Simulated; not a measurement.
Reaction (redistribution): `C=[C](Cl)[AlH][SiH3]` + `BO` → `[OH][AlH][SiH3]` + `BC(=C)Cl`

Computed with an electronic-structure code on PBE0-D4/def2-TZVP structures; ΔE is electronic, products minus reactants. CBS: MP2 limit from def2 TZ/QZ plus the TZ coupled-cluster correction, frozen cores. This one scheme is used for every species. DFT in def2-TZVPP. B3LYP here is the variant with VWN-RPA as its local correlation; programs differ in this. Each species was taken in one conformer, which may not be the lowest.

Task: Is it downhill or uphill in electronic energy at CCSD(T)/CBS, and by how much? (Best estimate.)

Result: the program gave: Downhill: ΔE = -2.2 kcal/mol.

Task: What do these levels give: r2SCAN-D4, B3LYP-D4, ωB97X-V, r2SCAN, B3LYP, HF/def2-TZVPP, SCS-MP2/def2-TZVPP, CCSD(T)/def2-TZVPP, SCS-MP2/def2-QZVPP, HF/CBS(def2), MP2/CBS(def2), CCSD/CBS(def2)? (An estimate is asked.)

Result: The calculation gave: r2SCAN-D4 -2.2, B3LYP-D4 -1.9, ωB97X-V -2.0, r2SCAN -2.4, B3LYP -2.8, HF/def2-TZVPP -3.8, SCS-MP2/def2-TZVPP -2.6, CCSD(T)/def2-TZVPP -1.7, SCS-MP2/def2-QZVPP -2.9, HF/CBS(def2) -3.9, MP2/CBS(def2) -2.8, CCSD/CBS(def2) -2.7 kcal/mol.

Largest T1 diagnostic among the species: 0.014.

In def2-TZVPP, CCSD(T) changes the Hartree–Fock value by +2.1 kcal/mol (the triples alone add +0.5 kcal/mol) and MP2 changes it by +1.5 kcal/mol. The D4 term adds +0.9 kcal/mol with B3LYP and +0.6 kcal/mol with PBE0; it sums over pairs of atoms, weighted by their polarisabilities, and B3LYP, whose exchange is more repulsive, gets the larger term.

Wall-clock times of runs on species here (5 to 11 atoms): PBE0-D4/def2-TZVPP single point (4 runs), 0.65 to 4 s each on 2 to 4 threads; wB97X-V/def2-TZVPP single point (4 runs), 2.3 to 8 s each on 2 to 4 threads; PBE0-D4/def2-TZVP relaxation (4 runs), 3.9 to 70 s each on 2 to 4 threads; PBE0-D4/def2-TZVP vibrational analysis (3 runs), 13 to 99 s each on 2 threads. They ran on Arm Neoverse V1 or Arm Neoverse V2 (where recorded). Some hosts were shared with other jobs. The program was a development build.
